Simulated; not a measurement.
The same ligand exchange along the group F, Cl, Br.

Computed with an electronic-structure code on PBE0-D4/def2-TZVP structures; ΔE is electronic, products minus reactants. CCSD(T)/CBS adds triple-zeta CCSD(T) − MP2 to the extrapolated MP2 energy (def2 sets, frozen cores). DFT in def2-TZVPP. B3LYP here is the variant with VWN-RPA as its local correlation; programs differ in this. For Br outer-core shells are correlated without core-valence functions, which leaves a few kJ/mol of doubt a bond. Scalar relativity is left out up to krypton. One conformer a species, not always the lowest.

| reaction | B3LYP-D4 (kcal/mol) | CCSD(T)/CBS(def2) (kcal/mol) |
| --- | --- | --- |
| `FC1([SiH3])O[SiH2]1` + `CC(N)O` → `CC(N)O[SiH3]` + `FC1O[SiH2]1` | -23.8 | -23.4 |
| `[SiH3]C1(Cl)O[SiH2]1` + `CC(N)O` → `CC(N)O[SiH3]` + `ClC1O[SiH2]1` | -21.5 | -20.6 |
| `[SiH3]C1(Br)O[SiH2]1` + `CC(N)O` → `CC(N)O[SiH3]` + `BrC1O[SiH2]1` | -20.8 | -19.6 |

Largest T1 diagnostic: 0.015, for `FC1([SiH3])O[SiH2]1`.

Wall times of runs on species here (7 to 14 atoms): PBE0-D4/def2-TZVPP single point (8 runs), 1.6 to 4.8 s each; PBE0-D4/def2-TZVP vibrational analysis (7 runs), 58 s to 3.7 min each. They ran on 2 to 4 threads of various AMD EPYC and Arm Neoverse processors. The hosts were shared, and the program was a development build.
